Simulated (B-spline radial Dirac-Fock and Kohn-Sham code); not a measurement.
The computed values come from an atomic code on a B-spline grid: configuration-average Dirac-Fock orbitals.

Q: This computed X-ray form factor belongs to an atom or ion in its tabulated ground configuration. Which?

```
sin θ/λ (Å⁻¹)      f₀
          0.1  83.319
         0.15  81.336
         0.25  75.763
          0.3  72.504
          0.4  65.783
          0.6  53.860
          0.7  49.066
            3  13.174
            5   7.262
```

A: Cf¹³⁺, with 85 electrons in [Xe] 4f14 5d10 5f3 6s2 6p2. f₀ tends to the number of electrons as s goes to zero, which the first rows give only roughly, and the rate of fall reflects the nuclear charge, 98.

Q: This computed X-ray form factor belongs to an atom or ion in its tabulated ground configuration. Which?

```tsv
sin θ/λ (Å⁻¹)	f₀
0.16	38.725
0.33	37.854
0.52	36.261
1.07	29.435
1.35	25.717
1.71	21.540
2.17	17.548
2.75	14.155
4.41	8.036
```

A: Am⁵⁶⁺, with 39 electrons in [Kr] 4d3. f₀ tends to the number of electrons as s goes to zero, which the first rows give only roughly, and the rate of fall reflects the nuclear charge, 95.

Q: This computed X-ray form factor belongs to an atom or ion in its tabulated ground configuration. Which?

```tsv
sin θ/λ (Å⁻¹)	f₀
0.1	53.734
0.15	53.404
0.4	49.966
0.45	48.972
0.8	40.320
0.9	37.621
1.1	32.401
1.6	22.299
3.5	10.503
```

A: U³⁸⁺, with 54 electrons in [Kr] 4d10 4f8. f₀ tends to the number of electrons as s goes to zero, which the first rows give only roughly, and the rate of fall reflects the nuclear charge, 92.

Q: This computed X-ray form factor belongs to an atom or ion in its tabulated ground configuration. Which?

| sin θ/λ (Å⁻¹) | f₀ |
| --- | --- |
| 0.08 | 70.680 |
| 0.12 | 70.283 |
| 0.15 | 69.886 |
| 0.4 | 63.758 |
| 1.3 | 34.005 |
| 1.59 | 28.072 |
| 1.93 | 22.837 |
| 2.87 | 14.875 |
| 4.26 | 10.297 |

A: Db³⁴⁺, with 71 electrons in [Xe] 4f14 5d3. f₀ tends to the number of electrons as s goes to zero, which the first rows give only roughly, and the rate of fall reflects the nuclear charge, 105.

Q: This computed X-ray form factor belongs to an atom or ion in its tabulated ground configuration. Which?

```tsv
sin θ/λ (Å⁻¹)	f₀
0.03	16.998
0.04	16.997
0.05	16.995
0.2	16.919
0.25	16.874
0.48	16.545
0.74	15.950
0.92	15.422
1.15	14.642
```

A: Au⁶²⁺, with 17 electrons in [Ne] 3s2 3p5. f₀ tends to the number of electrons as s goes to zero, which the first rows give only roughly, and the rate of fall reflects the nuclear charge, 79.
